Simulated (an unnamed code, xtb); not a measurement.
One start relaxed at several levels (xtb for GFN2-xTB, else the unnamed code in def2-TZVP; the unnamed code runs restricted): Ga2(mu-Cl)2H4 (intended: bonds 4 Cl–Ga, 4 Ga–H), every atom displaced at random, sigma 0.20 A.

```xyz
8

Ga    -0.1290     1.3263    -1.1078
Ga     0.0568    -1.3576     1.0172
Cl    -1.5792     0.3843     0.0783
H      0.3349     2.5044    -0.7474
H     -0.4513     0.8984    -2.5406
Cl     1.4480    -0.1284    -0.4469
H      0.4630    -0.5992     2.8511
H     -0.1433    -3.0283     0.8960
```
Charge 0, spin multiplicity 1.

Bonds are judged by distance (1.2 times the sum of covalent radii, 1.32 for bridging hydrogen, 1.5 where pieces are held stiffly; atoms across a flat four-ring of two O, N, S or halogen bridges, and doubly bridged s-block atoms, are not joined).

```csv
level,first stationary point,lowering from it (kcal/mol),final structure,point group,Cl–Ga bonds (Å),Ga–H bonds (Å),lowest mode (cm⁻¹),"rough cost (core-s, shared machine)"
GFN2-xTB,minimum,0.0,same bonds,D2h,2.284,1.549,64,-
PBE-D3(BJ),very flat minimum (lowest mode 4i cm⁻¹; its symmetry is not resolved),0.0,same bonds,C2v,2.383,1.560,4i,300
```
